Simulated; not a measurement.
## Molecular dynamics of AlSi₁₆

Input:

```yaml
crystal:
  lattice:
    - [0.0, 5.43, 5.43]
    - [5.43, 0.0, 5.43]
    - [5.43, 5.43, 0.0]
  atoms:
    - { symbol: Si, position: [0.00127065, 0.00134067, -0.00127163] }
    - { symbol: Si, position: [0.12382742, 0.12390086, 0.12841949] }
    - { symbol: Si, position: [0.00016837, 2.43e-05, 0.49969279] }
    - { symbol: Si, position: [0.12357614, 0.12364219, 0.62391048] }
    - { symbol: Si, position: [0.00124164, 0.49870952, -0.00122127] }
    - { symbol: Si, position: [0.1373427, 0.62098354, 0.12062889] }
    - { symbol: Si, position: [0.00146889, 0.49846498, 0.50159927] }
    - { symbol: Si, position: [0.12362127, 0.62877477, 0.62396002] }
    - { symbol: Si, position: [0.49863555, 0.00135315, -0.00130033] }
    - { symbol: Si, position: [0.6207823, 0.13819854, 0.12027414] }
    - { symbol: Si, position: [0.4984045, 0.00156703, 0.50162808] }
    - { symbol: Si, position: [0.62892941, 0.12361575, 0.62388228] }
    - { symbol: Si, position: [0.49904069, 0.4998119, 0.00182272] }
    - { symbol: Si, position: [0.62097025, 0.62087152, 0.12050079] }
    - { symbol: Si, position: [0.49844612, 0.49843989, 0.50160802] }
    - { symbol: Si, position: [0.61992514, 0.61976952, 0.64043441] }
    - { symbol: Al, position: [0.74831405, 0.74959918, 0.25330656] }
magnetization:
  spin_polarized: true
basis:
  ecutwfc: 420.0
kpoints:
  mp_grid: { grid: [2, 2, 2] }
hamiltonian:
  xc: pbe
  pseudopotentials: { kind: paw, paw: { folder: soft_1 } }
scf:
  occupations: { method: fermi_dirac, width: 0.05 }
  lower_state_search: "off"
md:
  timestep: 2
  n_steps: 150
  ensemble: nve
  temperature: 1200.0
  initial_velocities: maxwell_boltzmann
  seed: 599223
```

Command:

```bash
$ dft run input.yaml --threads 1 --pin off --max-ram 3072MiB --backend cpu --events-out ev --progress --plain --runs-dir out
```

It starts from a relaxed structure.

Output, in part (step lines):

```
md step     0: t =     0.00 fs  T =  1200.0 K  F+E_penalty+E_count = -10706.64205031 eV  E_kin = 2.481792 eV  conserved = -10704.16025833 eV  (10 SCF iters)
md step     1: t =     2.00 fs  T =  1184.6 K  F+E_penalty+E_count = -10706.60985213 eV  E_kin = 2.449946 eV  conserved = -10704.15990597 eV  (6 SCF iters)
md step     2: t =     4.00 fs  T =  1139.2 K  F+E_penalty+E_count = -10706.51527086 eV  E_kin = 2.356089 eV  conserved = -10704.15918159 eV  (6 SCF iters)
md step     3: t =     6.00 fs  T =  1069.1 K  F+E_penalty+E_count = -10706.36916319 eV  E_kin = 2.210980 eV  conserved = -10704.15818317 eV  (6 SCF iters)
md step     4: t =     8.00 fs  T =   981.5 K  F+E_penalty+E_count = -10706.18684942 eV  E_kin = 2.029825 eV  conserved = -10704.15702420 eV  (6 SCF iters)
md step     5: t =    10.00 fs  T =   885.1 K  F+E_penalty+E_count = -10705.98634712 eV  E_kin = 1.830527 eV  conserved = -10704.15582030 eV  (6 SCF iters)
md step     6: t =    12.00 fs  T =   789.0 K  F+E_penalty+E_count = -10705.78642467 eV  E_kin = 1.631714 eV  conserved = -10704.15471107 eV  (6 SCF iters)
md step     7: t =    14.00 fs  T =   701.4 K  F+E_penalty+E_count = -10705.60435555 eV  E_kin = 1.450515 eV  conserved = -10704.15384023 eV  (6 SCF iters)
[... lines left out ...]
md step   150: t =   300.00 fs  T =   592.8 K  F+E_penalty+E_count = -10705.38239979 eV  E_kin = 1.225976 eV  conserved = -10704.15642425 eV  (6 SCF iters)
```

The steps, from the saved trajectory:

```csv
time (fs),T (K),potential energy less start (eV),conserved less start (meV/atom)
0,1200,0.000,0.00
10,885,0.656,0.26
20,542,1.369,0.40
30,571,1.305,0.25
40,605,1.234,0.24
50,530,1.390,0.27
60,433,1.592,0.28
70,338,1.787,0.26
80,227,2.017,0.34
90,286,1.895,0.32
100,487,1.478,0.24
110,599,1.246,0.23
120,584,1.279,0.28
130,596,1.254,0.32
140,729,0.978,0.23
150,785,0.862,0.22
160,726,0.984,0.25
170,632,1.178,0.22
180,513,1.425,0.31
190,533,1.383,0.22
200,533,1.383,0.27
210,605,1.235,0.25
220,652,1.136,0.15
230,501,1.452,0.37
240,626,1.192,0.25
250,760,0.913,0.15
260,632,1.180,0.28
270,542,1.365,0.29
280,573,1.302,0.28
290,659,1.121,0.20
300,593,1.260,0.23
```

The run went to its last step. The conserved energy stayed within 0.42 meV per atom of its start (net change 0.23 meV per atom), so the integration is sound. Over the second half the temperature averaged 0.51 of the 1200 K drawn at the start: a run that starts near a minimum puts about half its kinetic energy into the potential. A run of 0.3 ps of so small a system gives no equilibrium averages. Limits of this set-up: coarse k mesh, a small cell, in which the defect meets its images.

Mean squared displacements from the first frame to the last, about the centre of mass: Si 0.07 Å², Al 0.16 Å².

Last frame:

```xyz
17
Lattice="0.0000 5.4300 5.4300 5.4300 0.0000 5.4300 5.4300 5.4300 0.0000" Properties=species:S:1:pos:R:3
Si -0.021 -0.195 -0.074
Si 1.069 1.310 1.317
Si 2.614 2.566 -0.009
Si 3.971 3.905 1.204
Si 2.588 0.048 2.587
Si 3.891 1.382 4.171
Si 5.234 2.757 2.815
Si 6.707 3.915 3.953
Si -0.006 2.819 2.698
Si 1.551 3.776 4.158
Si 2.795 5.398 2.701
Si 4.078 6.937 3.946
Si 3.064 2.630 5.821
Si 4.247 4.442 6.751
Si 5.592 5.569 5.209
Si 6.715 6.936 6.754
Al 5.690 5.560 8.427
```

Run time: 14 min on 1 thread of Arm Neoverse V2, with other jobs on the host, peak memory 0.61 GiB.
